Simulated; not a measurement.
The numbers below are computed, except where a source is named.
Te, 52 electrons, occupied as [Kr] 4d10 5s2 5p4 (the NIST ground configuration).

Level of theory: scalar-relativistic Kohn-Sham, PBE, spin-polarised, spherical densities, finite nucleus; open shells are filled with parallel spins first (spin-orbit coupling, left out, can overturn this in heavy ions); Fermi nuclear charge, rms radius 4.7423 fm (a radial shooting solver on a logarithmic mesh with Libxc functionals).

Energy parts (eV):
total: -184882.220
kinetic: 193697.924
electron-nucleus: -447230.283
Hartree: 73426.868
exchange-correlation: -4776.730

Orbitals (lengths in bohr, moments of r in powers of bohr; r(90%) holds 90 % of the orbital's charge):
| orbital | occ. | eigenvalue (eV) | r(90%) |
|---|---|---|---|
| 1s up | 1 | -31626.82 | 0.0500 |
| 1s down | 1 | -31626.77 | 0.0500 |
| 2s up | 1 | -4849.959 | 0.185 |
| 2s down | 1 | -4849.939 | 0.185 |
| 2p up | 3 | -4353.914 | 0.170 |
| 2p down | 3 | -4353.874 | 0.170 |
| 3s up | 1 | -965.0945 | 0.473 |
| 3s down | 1 | -965.0515 | 0.473 |
| 3p up | 3 | -803.8295 | 0.481 |
| 3p down | 3 | -803.7803 | 0.481 |
| 3d up | 5 | -559.9683 | 0.467 |
| 3d down | 5 | -559.9216 | 0.467 |
| 4s up | 1 | -164.3232 | 1.10 |
| 4s down | 1 | -164.2187 | 1.10 |
| 4p up | 3 | -114.3585 | 1.20 |
| 4p down | 3 | -114.2504 | 1.20 |
| 4d up | 5 | -41.6430 | 1.49 |
| 4d down | 5 | -41.4533 | 1.49 |
| 5s up | 1 | -15.6034 | 3.07 |
| 5s down | 1 | -14.3720 | 3.07 |
| 5p up | 3 | -6.4678 | 4.00 |
| 5p down | 1 | -5.1994 | 4.15 |

The highest occupied level is 5p down at -5.199 eV. The spin density at the nucleus is -1.647 e/bohr^3 (1s -0.217, 2s 0.065, 3s 0.042, 4s 0.166, 5s -1.704). The density falls to 0.001 e/bohr^3 at r = 4.61 bohr. Summed over all electrons, <r^2> = 61.92 bohr^2, which gives a Langevin (diamagnetic) susceptibility term of -49 x 10^-6 cm^3/mol. For comparison, the ionisation energy in NIST's Atomic Spectra Database is 9.010 eV (measured). In exact Kohn-Sham theory the highest level is minus the ionisation energy, but local and semilocal functionals leave it too shallow, through self-interaction and a potential that decays too fast; potentials with the right tail come closer. Spin moment in Bohr magnetons: 2. The electron density at the nucleus is 2.35e+05 e/bohr^3 (large components only).

The calculation behind this took 0.3 s of wall time on one thread of Arm Neoverse N1. The host was shared with other jobs, which can slow a run.
